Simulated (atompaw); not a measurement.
## What one change does to a pseudopotential (Am, PAW (atompaw))

* Element: Am (Z = 95)
* Generator: atompaw 4.2.0.5
* Type: PAW
* Functional: PBE
* Relativity: scalar-relativistic
* Frozen core: [Xe] 4f14 5d10
* Valence charge: 17
* Reference configuration: 5f6 6s2 6p6 6d1 7s2 7p0
* Partial waves: 6s (bound): rc 1.90 bohr; 7s (bound): rc 1.85 bohr; 6p (bound): rc 2.30 bohr; 7p (bound, empty): rc 2.75 bohr; 6d (bound): rc 2.75 bohr; 6d channel at 5.05 Ry: rc 2.75 bohr; 5f (bound): rc 2.75 bohr; 5f channel at 0.75 Ry: rc 1.50 bohr
* Local potential: troulliermartins scheme with l = 4 at -0.5 Ry, radius 1.95 bohr
* Core correction: smooth core density matched at 1.75 bohr
* Augmentation charge: sinc compensation charge, radius 2.45 bohr; PAW radius 2.75 bohr; waves and projectors: modrrkj vanderbiltortho

Change: local potential troulliermartins scheme with l = 4 at -0.5 Ry, radius 1.92 bohr.

Cutoffs: the cutoffs (Ry, on a coarse ladder) from which the occupation-weighted sum of valence levels, in a spherical-Bessel basis at the reference potential, stays within 10 and 1 mRy of its value at 400 Ry; they do not see the model core or the augmentation charge, which bear on the density cutoff.

Problem. What does the change do?

Solution. The potential gets neither clearly harder nor softer (15 Ry and 30 Ry → 15 Ry and 30 Ry); both files keep a bound ghost (s); the range in which the d phases agree narrows (upper end at the end of the scan → 1.4).

| quantity | base | changed |
| --- | --- | --- |
| cutoff, loose | 15 Ry | 15 Ry |
| cutoff, tight | 30 Ry | 30 Ry |
| bound ghosts | s | s |
| s: phases at 2.77 bohr within 0.05 rad from the reference energy up to (Ry; the scan ends near 5) | to the end of the scan | to the end of the scan |
| p: phases at 2.77 bohr within 0.05 rad from the reference energy up to (Ry; the scan ends near 5) | 1.2 | 1.1 |
| d: phases at 2.77 bohr within 0.05 rad from the reference energy up to (Ry; the scan ends near 5) | to the end of the scan | 1.4 |
| f: phases at 2.77 bohr within 0.05 rad from the reference energy up to (Ry; the scan ends near 5) | -0.4 | n/a |
| lowest overlap eigenvalue by channel | s 0.02, p 0.83, d 0.64, f 0.52 | s 0.01, p 0.83, d 0.65, f 0.51 |

 A true bound ghost makes a file unfit for plane-wave use even where its test errors are small: the radial tests pick states by their node count and pass the ghost by. The cutoffs see the waves, projectors and local potential, not the compensation charge or the core.

The phases are scanned on a grid, which can step over a narrow ghost, so a range of agreement may be shorter than given.

Timing: of two timed runs behind this, the shorter took 16 s of wall time and the longer 17 s, on one thread (processor not recorded).
